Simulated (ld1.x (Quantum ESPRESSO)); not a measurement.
# Cutoff test, actinium (Ac), TM

| Property | Result |
| --- | --- |
| Element | Ac (Z = 89) |
| Generator | ld1.x (Quantum ESPRESSO) 7.5 |
| Type | norm-conserving Troullier–Martins (Kleinman–Bylander form) |
| Functional | Wu–Cohen |
| Relativity | fully relativistic |
| Frozen core | [Xe] 4f14 5d10 |
| Valence charge | 11 |
| Reference configuration | 6s2 6p6 6d1 7s2 7p0 |
| Partial waves | 6s (bound): rc 1.65 bohr; 6p (bound): rc 3.50 bohr; 5f channel at 6.73 Ry: rc 3.10 bohr; 6d (bound): rc 3.90 bohr |
| Local potential | the d channel |
| Core correction | a·sin(br)/r model core inside 1.00 bohr |

Open shells are filled in proportion to 2j + 1 (rel_dist='average').

Occupied shells without a wave of their own: 7s. They enter only through the test configuration that unscreens the potential, and ld1.x also counts them in the model core charge.

The pseudo-atom Hamiltonian at the reference potential is diagonalised in spherical Bessel functions j_l(qr) that vanish at 20 bohr, with q² up to the cutoff. All-electron valence levels (Ry): 6s -2.9673, 7s -0.2926, 6p1/2 -1.8440, 7p1/2 -0.1136, 6p3/2 -1.3496, 7p3/2 -0.0752, 6d3/2 -0.1834, 6d5/2 -0.1556.

Q: How do the lowest levels (Ry) of each channel move with the cutoff, and are there ghosts?

A:

```json
{"cutoff (Ry)": "8", "s #1": "-2.7123", "s #2": "-0.3594", "s #3": "-0.0134", "p1/2 #1": "-1.8318", "p1/2 #2": "-0.1156", "p3/2 #1": "-1.3488", "p3/2 #2": "-0.0799", "f5/2 #1": "0.0307", "f7/2 #1": "0.0753", "f7/2 #2": "0.1171", "d3/2 #1": "-0.1655", "d3/2 #2": "0.0476", "d5/2 #1": "-0.1655", "Σ f·Δε (mRy)": "541.2"}
{"cutoff (Ry)": "12", "s #1": "-2.8623", "s #2": "-0.3607", "s #3": "-0.0150", "p1/2 #1": "-1.8437", "p1/2 #2": "-0.1179", "p3/2 #1": "-1.3494", "p3/2 #2": "-0.0803", "f5/2 #1": "0.0241", "f7/2 #1": "0.0735", "f7/2 #2": "0.1146", "d3/2 #1": "-0.1661", "d3/2 #2": "0.0475", "d5/2 #1": "-0.1661", "Σ f·Δε (mRy)": "211.6"}
{"cutoff (Ry)": "21", "s #1": "-2.9357", "s #2": "-0.3607", "s #3": "-0.0155", "p1/2 #1": "-1.8439", "p1/2 #2": "-0.1180", "p3/2 #1": "-1.3496", "p3/2 #2": "-0.0803", "f5/2 #1": "-0.0343", "f7/2 #1": "0.0503", "f7/2 #2": "0.1020", "d3/2 #1": "-0.1662", "d3/2 #2": "0.0475", "d5/2 #1": "-0.1662", "Σ f·Δε (mRy)": "63.6"}
{"cutoff (Ry)": "30", "s #1": "-2.9440", "s #2": "-0.3607", "s #3": "-0.0155", "p1/2 #1": "-1.8440", "p1/2 #2": "-0.1180", "p3/2 #1": "-1.3496", "p3/2 #2": "-0.0803", "f5/2 #1": "-0.2587", "f7/2 #1": "-0.0950", "f7/2 #2": "0.0938", "d3/2 #1": "-0.1662", "d3/2 #2": "0.0475", "d5/2 #1": "-0.1662", "Σ f·Δε (mRy)": "46.8"}
{"cutoff (Ry)": "45", "s #1": "-2.9650", "s #2": "-0.3608", "s #3": "-0.0157", "p1/2 #1": "-1.8440", "p1/2 #2": "-0.1180", "p3/2 #1": "-1.3496", "p3/2 #2": "-0.0803", "f5/2 #1": "-1.6463", "f7/2 #1": "-1.1834", "f7/2 #2": "0.0913", "d3/2 #1": "-0.1662", "d3/2 #2": "0.0475", "d5/2 #1": "-0.1662", "Σ f·Δε (mRy)": "4.7"}
{"cutoff (Ry)": "55", "s #1": "-2.9661", "s #2": "-0.3608", "s #3": "-0.0157", "p1/2 #1": "-1.8440", "p1/2 #2": "-0.1180", "p3/2 #1": "-1.3496", "p3/2 #2": "-0.0803", "f5/2 #1": "-2.3704", "f7/2 #1": "-1.8347", "f7/2 #2": "0.0911", "d3/2 #1": "-0.1662", "d3/2 #2": "0.0475", "d5/2 #1": "-0.1662", "Σ f·Δε (mRy)": "2.5"}
{"cutoff (Ry)": "80", "s #1": "-2.9671", "s #2": "-0.3608", "s #3": "-0.0157", "p1/2 #1": "-1.8440", "p1/2 #2": "-0.1180", "p3/2 #1": "-1.3496", "p3/2 #2": "-0.0803", "f5/2 #1": "-3.2632", "f7/2 #1": "-2.7460", "f7/2 #2": "0.0910", "d3/2 #1": "-0.1662", "d3/2 #2": "0.0475", "d5/2 #1": "-0.1662", "Σ f·Δε (mRy)": "0.6"}
{"cutoff (Ry)": "100", "s #1": "-2.9673", "s #2": "-0.3608", "s #3": "-0.0157", "p1/2 #1": "-1.8440", "p1/2 #2": "-0.1180", "p3/2 #1": "-1.3496", "p3/2 #2": "-0.0803", "f5/2 #1": "-3.2925", "f7/2 #1": "-2.7838", "f7/2 #2": "0.0910", "d3/2 #1": "-0.1662", "d3/2 #2": "0.0475", "d5/2 #1": "-0.1662", "Σ f·Δε (mRy)": "0.1"}
{"cutoff (Ry)": "400", "s #1": "-2.9674", "s #2": "-0.3608", "s #3": "-0.0157", "p1/2 #1": "-1.8440", "p1/2 #2": "-0.1180", "p3/2 #1": "-1.3496", "p3/2 #2": "-0.0803", "f5/2 #1": "-3.2953", "f7/2 #1": "-2.7872", "f7/2 #2": "0.0910", "d3/2 #1": "-0.1662", "d3/2 #2": "0.0475", "d5/2 #1": "-0.1662", "Σ f·Δε (mRy)": "0.0"}
```

Result: ghost states, extra bound levels that the all-electron valence spectrum of the same l lacks: f5/2 at -44.8 eV, f7/2 at -37.9 eV (a true bound ghost makes a file unfit for plane-wave use); 10 mRy is reached at 40 Ry and 1 mRy at 80 Ry.

Note: ghost states, extra bound levels that the all-electron valence spectrum of the same l lacks: f5/2 at -44.8 eV, f7/2 at -37.9 eV. A true bound ghost makes a file unfit for plane-wave use. The potential misses its own reference levels by up to 0.9 eV. ld1.x takes every shell without a wave as core, so the model core holds the 7s electrons as well and exchange and correlation see them twice. This cancels in the reference configuration, but the file is broken for other ones, and its errors say nothing about a proper core correction. 1 of 7 tests not solved or not reliable.

Time and hardware: the calculation behind this took 3.5 s (wall time) on one thread (processor not recorded).
